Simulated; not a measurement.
Charge is removed step by step from the 5s down level of neutral tennessine, starting from [Kr] 4d10 4f14 5s(up 1, down 1) 5p6 5d10 5f14 6s2 6p6 6d10 7s2 7p5. All-electron calculation, scalar-relativistic Kohn-Sham, r2SCAN, spin-polarised, spherical densities, finite nucleus; open shells are filled with parallel spins first (spin-orbit coupling, left out, can overturn this in heavy ions); meta-GGA in the generalised Kohn-Sham scheme; Fermi nuclear charge, rms radius 6.13 fm (estimated from 0.836 A^(1/3) + 0.57 fm). Program: a radial shooting solver on a logarithmic mesh with Libxc functionals.

\begin{tabular}{lrrr}
removed (e) & E - E(0) (eV) & eigenvalue (eV) & E minus straight line (eV) \\ \hline
0 & 0.000 & -993.46 & 0.000 \\
0.1 & 99.269 & -996.19 & -1.253 \\
0.2 & 198.81 & -998.94 & -2.232 \\
0.3 & 298.63 & -1001.7 & -2.936 \\
0.4 & 398.72 & -1004.5 & -3.362 \\
0.5 & 499.10 & -1007.3 & -3.509 \\
0.6 & 599.75 & -1010.1 & -3.375 \\
0.7 & 700.69 & -1012.9 & -2.959 \\
0.8 & 801.91 & -1015.8 & -2.259 \\
0.9 & 903.42 & -1018.7 & -1.273 \\
1 & 1005.2 & -1021.5 & 0.000 \\
\end{tabular}

Removing the whole electron costs 1005.2 eV by Delta-SCF, against 993.46 eV from minus the eigenvalue at the starting occupation. Slater's transition state (half an electron removed) gives 1007.3 eV. Integrating minus the eigenvalue over the occupation (Janak's theorem) gives 1007.4 eV. In this scalar-relativistic scheme the density is built from large components alone, so the theorem holds only approximately. The mean slope of the eigenvalue, de/dn, is 28.1 eV per electron.

Run times: 11 timed runs behind this needed 0.41 to 0.44 s of wall time each (median 0.44 s), on one thread (processor not recorded).
